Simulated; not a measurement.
Input (HSE06/def2-TZVPD):

Input:
```yaml
crystal:
  periodic: [false, false, false]
  atoms:
    - {symbol: O, position_ang: [-1.26833340, -0.54710562, 0.00824721]}
    - {symbol: S, position_ang: [-0.14922914, 0.49793037, 0.02004487]}
    - {symbol: F, position_ang: [1.39270370, -0.39889344, -0.04296616]}
basis:
  gaussian:
    orbitals: def2-TZVPD
hamiltonian:
  xc: {name: HSE06}
total_charge: -1
output: {forces: true}
```

End of the output:

```
WARN dft: RAYON_NUM_THREADS=1 ignored (pool sized by the plan → 1); use --threads N
Functional definition: HSE06
integrals: 0.05 GiB planned
696 factors; their error is unknown
integrals: 0.08 GiB planned
45 factors; integrals over basis functions are off by at most 1.2e-4 eV
mean field: 0.40 GiB planned
mean field evaluation 1: about -15589.9005 eV, gradient 4.1e1 eV
mean field evaluation 2: about -15571.2094 eV, gradient 1.1e2 eV
mean field evaluation 4: about -15593.0134 eV, gradient 6.5e0 eV
mean field evaluation 8: about -15593.1217 eV, gradient 1.5e-1 eV
mean field evaluation 16: about -15593.1217 eV, gradient 3.8e-5 eV
mean field -15593.12169241 eV, -573.0366527987 hartree, gradient 3.8e-5 eV, S^2 0.000000; 0 other end points of the search recorded, 0 dependent functions left out
the calculation of the forces begins
reference -15593.12173947 eV, -573.0366545281 hartree; 17, 17 occupied and 109, 109 virtual orbitals, 696 factors
Total energy: -15593.12173947 eV, -573.0366545281 hartree
Atom 0 at    -1.268333    -0.547106     0.008247 Å, force     0.517374     0.412229     0.003049 eV/Å
Atom 1 at    -0.149229     0.497930     0.020045 Å, force     0.036294    -0.682796    -0.023929 eV/Å
Atom 2 at     1.392704    -0.398893    -0.042966 Å, force    -0.553668     0.270567     0.020880 eV/Å
Dipole moment:     0.148292     0.191649     0.003367 e Å
```
